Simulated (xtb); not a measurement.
xtb was given this input:
```
$ xtb mol.xyz --gfn 2 --chrg 1 --opt vtight --json

# file mol.xyz
3

N      1.10946477     0.05239165     0.04325236
N      0.01545189     0.01449204     0.02539832
H     -1.06641898    -0.07926643     0.05127861
```

**Question.** What does this run give for the HOMO-LUMO gap, total energy at the end of the optimisation?

**Answer.** 
```yaml
HOMO-LUMO gap: 5.16 eV
total_energy_at_the_end_of_the_optimisation: -5.7447 Eh
```
